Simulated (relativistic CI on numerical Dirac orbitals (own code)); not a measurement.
## Forbidden lines of Ts⁸⁸⁺

Calculated at this level of theory: Dirac-Coulomb-Breit CI, separate exchange-only KLI orbitals for each configuration, model QED (radiative potential, 1s self-energy scaled to tabulated hydrogen-like ionisation energies up to Z = 110 and extrapolated), unscaled Slater integrals (own radial code, finite nucleus).

CI space (outside the closed core [Ar]): 3d¹⁰4s, 3d¹⁰4p, 3d¹⁰4d, 3d¹⁰4f, 3d¹⁰5s, 3d¹⁰5p, 3d⁹4s², 3d¹⁰5d, 3d⁹4p², 3d⁸4s4p², 3d¹⁰5f, 3d¹⁰5g, 3d⁹4s4p, 3d⁹4p4d, 3d¹⁰6s, 3d⁸4s4d², 3d⁹4p4f, 3d¹⁰6p, 3d⁸4s4f², 3d¹⁰6d, 3d⁹4d², 3d¹⁰6f, 3d⁹4s4d, 3d⁹4d4f, 3d¹⁰7s, 3d⁹4s4f, 3d⁹4f², 3d⁸4s²4p, 3d¹⁰8s, 3d⁸4s²4d, 3d⁹4s5s, 3d⁸4s²4f, 3d⁹4s5p, 3d⁸4s4p4d, 3d⁹4s5d, 3d⁸4s4p4f. Levels of other configurations are missing.

| λ vac (nm) | Lower | Upper | Type | A (s⁻¹) | E lower (eV) | E upper (eV) |
| --- | --- | --- | --- | --- | --- | --- |
| 0.18295 | 3d¹⁰4s ²S1/2 [1] | 3d⁹4s4d ²D3/2 [160] | E2 | 2.18e+11 | 0.00 | 6776.80 |
| 0.18332 | 3d¹⁰4p ²P°1/2 [2] | 3d⁹4p4d ⁴F°5/2 [177] | E2 | 1.65e+11 | 219.35 | 6982.78 |
| 0.18338 | 3d¹⁰4s ²S1/2 [1] | 3d⁹4s4d ⁴D5/2 [151] | E2 | 2.01e+11 | 0.00 | 6761.18 |
| 0.18909 | 3d¹⁰4s ²S1/2 [1] | 3d⁹4s4f ²D°5/2 [121] | M2 | 1.08e+11 | 0.00 | 6556.85 |
| 0.18915 | 3d¹⁰4p ²P°1/2 [2] | 3d⁹4p4f ²F5/2 [159] | M2 | 1.09e+11 | 219.35 | 6774.03 |
| 0.19945 | 3d¹⁰4d ²D5/2 [5] | 3d⁹4d² ²D5/2 [359] | E2 | 1.87e+11 | 2023.53 | 8239.95 |
| 0.19982 | 3d¹⁰4d ²D5/2 [5] | 3d⁹4d² ²P3/2 [358] | E2 | 1.04e+12 | 2023.53 | 8228.39 |
| 0.19989 | 3d¹⁰4d ²D5/2 [5] | 3d⁹4d² ⁴F9/2 [357] | E2 | 2.24e+11 | 2023.53 | 8226.29 |
| 0.19992 | 3d¹⁰4d ²D5/2 [5] | 3d⁹4d² ²P1/2 [356] | E2 | 4.08e+11 | 2023.53 | 8225.35 |
| 0.20005 | 3d¹⁰4s ²S1/2 [1] | 3d⁹4s4d ²D5/2 [73] | E2 | 1.88e+11 | 0.00 | 6197.69 |
| 0.20005 | 3d¹⁰4s ²S1/2 [1] | 3d⁹4s4d ²D3/2 [72] | E2 | 7.27e+11 | 0.00 | 6197.62 |
| 0.20010 | 3d¹⁰4d ²D5/2 [5] | 3d⁹4d² ²F7/2 [355] | E2 | 2.58e+11 | 2023.53 | 8219.59 |
| 0.20020 | 3d¹⁰4d ²D5/2 [5] | 3d⁹4d² ²D5/2 [354] | E2 | 3.84e+11 | 2023.53 | 8216.63 |
| 0.20028 | 3d¹⁰4d ²D5/2 [5] | 3d⁹4d² ²G9/2 [353] | E2 | 4.56e+11 | 2023.53 | 8214.16 |
| 0.20033 | 3d¹⁰4p ²P°1/2 [2] | 3d⁹4p4d ²F°5/2 [94] | E2 | 7.94e+11 | 219.35 | 6408.40 |
| 0.20036 | 3d¹⁰4p ²P°1/2 [2] | 3d⁹4p4d ²P°3/2 [93] | E2 | 8.07e+11 | 219.35 | 6407.31 |
| 0.20044 | 3d¹⁰4s ²S1/2 [1] | 3d⁹4s4d ²D5/2 [68] | E2 | 6.31e+11 | 0.00 | 6185.68 |
| 0.20852 | 3d¹⁰4p ²P°1/2 [2] | 3d⁹4p4d ⁴F°5/2 [60] | E2 | 1.28e+11 | 219.35 | 6165.32 |
| 0.26106 | 3d¹⁰4f ²F°7/2 [7] | 3d⁹4s4f ²G°9/2 [194] | E2 | 1.13e+11 | 2399.61 | 7148.93 |
| 0.26119 | 3d¹⁰4s ²S1/2 [1] | 3d⁹4s² ²D3/2 [19] | E2 | 1.45e+11 | 0.00 | 4746.97 |
| 0.26162 | 3d¹⁰4f ²F°5/2 [6] | 3d⁹4s4f ²H°9/2 [182] | E2 | 1.14e+11 | 2328.46 | 7067.56 |
| 0.26167 | 3d¹⁰4f ²F°7/2 [7] | 3d⁹4s4f ²H°11/2 [190] | E2 | 1.16e+11 | 2399.61 | 7137.78 |
| 0.26190 | 3d¹⁰4d ²D5/2 [5] | 3d⁹4s4d ²G9/2 [150] | E2 | 1.19e+11 | 2023.53 | 6757.54 |
| 0.26191 | 3d¹⁰4p ²P°1/2 [2] | 3d⁹4s4p ²F°5/2 [23] | E2 | 1.13e+11 | 219.35 | 4953.26 |
| 0.26218 | 3d¹⁰4p ²P°3/2 [3] | 3d⁹4s4p ²F°7/2 [77] | E2 | 1.16e+11 | 1499.95 | 6228.84 |
| 0.29679 | 3d¹⁰4f ²F°7/2 [7] | 3d⁹4s4f ²G°9/2 [130] | E2 | 9.11e+10 | 2399.61 | 6577.07 |
| 0.29728 | 3d¹⁰4f ²F°5/2 [6] | 3d⁹4s4f ²G°7/2 [114] | E2 | 1.20e+11 | 2328.46 | 6499.08 |
| 0.29753 | 3d¹⁰4s ²S1/2 [1] | 3d⁹4s² ²D5/2 [10] | E2 | 1.06e+11 | 0.00 | 4167.13 |
| 0.29784 | 3d¹⁰4f ²F°7/2 [7] | 3d⁹4s4f ²H°11/2 [123] | E2 | 1.21e+11 | 2399.61 | 6562.46 |
| 0.29833 | 3d¹⁰4f ²F°5/2 [6] | 3d⁹4s4f ²H°9/2 [106] | E2 | 9.61e+10 | 2328.46 | 6484.42 |

Terms are leading LS components. Brackets give the number of a level in order of energy, since labels repeat. The list gives strong lines, with weight on those to low levels, among the lowest 400 of 4281 levels, so that lines to higher ones, which can be the strongest, are missing. Levels whose partners in the same complex of configurations lie outside the list can be far off, and so can their lines. Rates are taken at the computed energies, electric ones in the length gauge.

At this charge energies of transitions that change n are usually good to better than 1 %, and those within a shell (Δn = 0) to a few per cent.

LS names give the leading component of a level, which can be under half, so a name can repeat, a term be missing and a line seem to break the LS rules.

The calculation behind this took 4 s on one thread (processor not recorded).
